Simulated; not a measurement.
Values are calculated unless marked as measured or tabulated.
Correlation energies from several functionals, in hartree. Species: Te49+ [He] 2s1; Sr+ [Kr] 5s1; Li+ [He]. Level of theory: non-relativistic Kohn-Sham, exchange-only LDA, spin-polarised, spherical densities, point nucleus (a radial shooting solver on a logarithmic mesh with Libxc functionals). Every spin shell is full or empty, so the densities are truly spherical. Functionals are evaluated on that one density, not self-consistently.

\begin{tabular}{lrrr}
functional & Te49+ & Sr+ & Li+ \\ \hline
PW92 & -0.36793 & -3.4008 & -0.13341 \\
VWN5 & -0.36860 & -3.4162 & -0.13405 \\
PZ & -0.36855 & -3.3988 & -0.13280 \\
P86 & -0.27657 & -2.0777 & -0.044601 \\
OP (B88) & -0.091364 & -1.7449 & -0.060196 \\
TPSS & -0.057344 & -1.8243 & -0.045180 \\
revTPSS & -0.059156 & -1.8509 & -0.047931 \\
r2SCAN & -0.063259 & -1.8415 & -0.040152 \\
B95 & -0.13048 & -2.2059 & -0.049650 \\
\end{tabular}

Time and hardware: 3 timed runs behind this took 0.09 to 0.26 s of wall time each, on one thread (processor not recorded).
